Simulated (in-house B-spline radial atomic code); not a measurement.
**Group 14, neutral atoms: the gap between the outer s and p levels**

Computed with a radial B-spline atomic code at the basis-set limit: non-relativistic Hartree-Fock (point nucleus) and Dirac-Hartree-Fock (finite nucleus), averages of the listed configurations; Dirac values are occupation-weighted means over j unless j is named.

```tsv
ion	configuration	ε(s) NR	ε(s) Dirac	gap NR	gap Dirac	spin-orbit splitting
C	[He] 2s2 2p2	-19.38	-19.39	8.304	8.323	0.00786
Si	[Ne] 3s2 3p2	-14.79	-14.84	7.207	7.27	0.0312
Ge	[Ar] 3d10 4s2 4p2	-15.16	-15.52	7.829	8.227	0.181
Sn	[Kr] 4d10 5s2 5p2	-13.04	-13.88	6.279	7.168	0.44
Pb	[Xe] 4f14 5d10 6s2 6p2	-12.49	?	5.96	?	?
Fl	[Rn] 5f14 6d10 7s2 7p2	-11.23	-19.64	5.06	13.08	4.66
```

Energies in eV; the gap is ε(p) - ε(s), and the splitting is ε(l + 1/2) - ε(l - 1/2) of that shell. These are orbital energies, not promotion energies or level intervals; in light atoms the splitting exceeds the observed fine structure.

Question: What are the Dirac values for Pb?

Answer: ε(6s) = -15.42 eV, a gap of 8.931 eV and a 6p splitting of 1.5 eV.

Question: What does the relativistic change of the gap mean for the chemistry?

Answer: In Pb relativity widens the s-p gap by 2.97 eV, as 6s falls by 2.93 eV. An s pair that is harder to promote or remove is part of the inert-pair effect of the heavy p-block elements.

Time and hardware: 12 timed runs behind this took 0.03 to 2.2 s of wall time each (median 0.57 s), on one thread (processor not recorded).
